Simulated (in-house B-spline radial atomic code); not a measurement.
A radial electron density 4πr²n(r) was computed for an atom or ion in its tabulated ground configuration with a B-spline radial code for spherical atoms; method: Dirac-Kohn-Sham relativistic LDA, spherical fractional occupations. Columns: r (bohr), 4πr²n(r) (electrons per bohr), bar.

```
 0.00027    4.061 #
0.000341    5.747 #
0.000433     8.12 ##
0.000548    11.32 ###
0.000694    15.66 ####
 0.00088    21.49 #####
 0.00111    28.98 #######
 0.00141    38.92 #########
 0.00179     51.4 ############
 0.00227    66.49 ################
 0.00287    83.69 ####################
 0.00364    102.5 #########################
 0.00461    120.8 #############################
 0.00584    136.1 #################################
 0.00739    145.2 ###################################
 0.00937    146.2 ###################################
  0.0119    139.6 ##################################
   0.015    131.1 ################################
   0.019    129.3 ###############################
  0.0241    141.8 ##################################
  0.0306    165.1 ########################################
  0.0387    181.7 ############################################
  0.0491    175.1 ##########################################
  0.0622    153.9 #####################################
  0.0788    150.2 ####################################
  0.0998    171.3 #########################################
   0.126      174 ##########################################
    0.16    135.8 #################################
   0.203    111.3 ###########################
   0.257    126.4 ###############################
   0.326    119.5 #############################
   0.413    75.07 ##################
   0.523    46.68 ###########
   0.662    40.93 ##########
   0.839    31.65 ########
    1.06    20.24 #####
    1.35    13.26 ###
    1.71    8.433 ##
    2.16    4.378 #
    2.74    1.983 
    3.47    1.036 
    4.39   0.5924 
    5.57   0.2674 
    7.05  0.07909 
    8.93  0.01346 
    11.3 0.001214 
    14.3 5.255e-05
```

Task: Which atom or ion is it?
A. Np
B. Bk+
C. Pu
D. Am

Result: C. The area under the curve, ∫4πr²n dr = ∫r·4πr²n d(ln r) on this logarithmic grid, is 94 electrons, which only this option has. The configuration is [Rn] 5f6 7s2.

Run time: the run behind this took 3 s of wall time on one thread (processor not recorded).
